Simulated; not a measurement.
Bk92+, configuration [He] 2s2 2p1 (the NIST ground configuration). All-electron calculation, scalar-relativistic Kohn-Sham, PBE, spin-polarised, spherical densities, finite nucleus; open shells are filled with parallel spins first (spin-orbit coupling, left out, can overturn this in heavy ions); Fermi nuclear charge, rms radius 5.82 fm (estimated from 0.836 A^(1/3) + 0.57 fm). Program: a radial shooting solver on a logarithmic mesh with Libxc functionals.

Unscreened Slater integrals over Kohn-Sham orbitals (eV). They are taken over the spin-up orbitals.

F0(2p,2p): 517.21
F2(2p,2p): 243.38
F0(2p,2s): 494.15
G1(2p,2s): 287.63
F0(2p,1s): 707.96
G1(2p,1s): 135.83
F0(2s,2s): 481.42
F0(2s,1s): 691.62
G0(2s,1s): 77.723
F0(1s,1s): 2089.1

Derived for the open shells (J is the average intra-shell exchange parameter used in DFT+U). 2p: J = F2/5 = 48.68 eV.

Time and hardware: the run behind this took 0.06 s of wall time on one thread (processor not recorded).
